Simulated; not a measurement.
Harmonic frequencies (cm⁻¹) at PBE0-D4/def2-TZVP from the program: 270, 275, 358, 413, 524, 757, 776, 860, 898, 1187, 1433, 2785.

(1) Which molecule is it?
A. `O=COCO`
B. `ClC1(Cl)BO1`
C. `C#COCF`
D. `BrB1BC1`

Answers

(1) B.

Wall times of runs on species here: PBE0-D4/def2-TZVP vibrational analysis (4 runs), 87 s to 4.2 min each. They ran on 2 threads of various AMD EPYC, Arm Neoverse and Intel Xeon processors. Shared hosts; development build.
